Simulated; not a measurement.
Values are calculated unless marked as measured or tabulated.
Species: Te3+. Configuration: [Kr] 4d10 5s2 5p1. Level of theory: scalar-relativistic Kohn-Sham, AM05, spin-polarised, spherical densities, point nucleus; open shells are filled with parallel spins first (spin-orbit coupling, left out, can overturn this in heavy ions) (a radial shooting solver on a logarithmic mesh with Libxc functionals).

Normalised radial functions P(r) = r R(r), r in bohr:

r	4d down	5s down	5p up
0.003612	0.0001	0.0681	0.0040
0.004817	0.0002	0.0828	0.0066
0.006477	0.0005	0.0985	0.0109
0.008708	0.0012	0.1125	0.0180
0.01161	0.0026	0.1209	0.0288
0.01562	0.0057	0.1182	0.0455
0.02099	0.0124	0.0967	0.0695
0.028	0.0257	0.0509	0.0999
0.03765	0.0527	-0.0235	0.1348
0.05062	0.1027	-0.1136	0.1630
0.06751	0.1846	-0.1842	0.1648
0.09076	0.3093	-0.1868	0.1156
0.1211	0.4570	-0.0796	0.0049
0.1628	0.5814	0.1211	-0.1461
0.2188	0.5760	0.2822	-0.2464
0.2919	0.3439	0.2285	-0.1885
0.3924	-0.1401	-0.0805	0.0538
0.5276	-0.7083	-0.4016	0.3245
0.7036	-1.0691	-0.3764	0.3664
0.946	-1.0637	0.0756	0.0693
1.272	-0.7601	0.6216	-0.4005
1.696	-0.4025	0.8521	-0.7308
2.281	-0.1459	0.6821	-0.7434
3.042	-0.0347	0.3459	-0.4831
4.09	-0.0043	0.1011	-0.1895
5.499	-0.0002	0.0150	-0.0408
7.334	0.0000	0.0010	-0.0044
9.86	0.0000	0.0000	-0.0002

4d down: eigenvalue -72.216 eV, 1 radial node at r = 0.364 bohr, <r> = 0.963 bohr, 90 % of the charge inside 1.47 bohr. 5s down: eigenvalue -42.176 eV, 4 radial nodes at r = 0.0346, 0.137, 0.368, 0.910 bohr, <r> = 1.91 bohr, 90 % of the charge inside 2.75 bohr. 5p up: eigenvalue -32.133 eV, 3 radial nodes at r = 0.122, 0.372, 0.991 bohr, <r> = 2.22 bohr, 90 % of the charge inside 3.20 bohr.

Time and hardware: the run behind this took 0.29 s of wall time on one thread (processor not recorded).
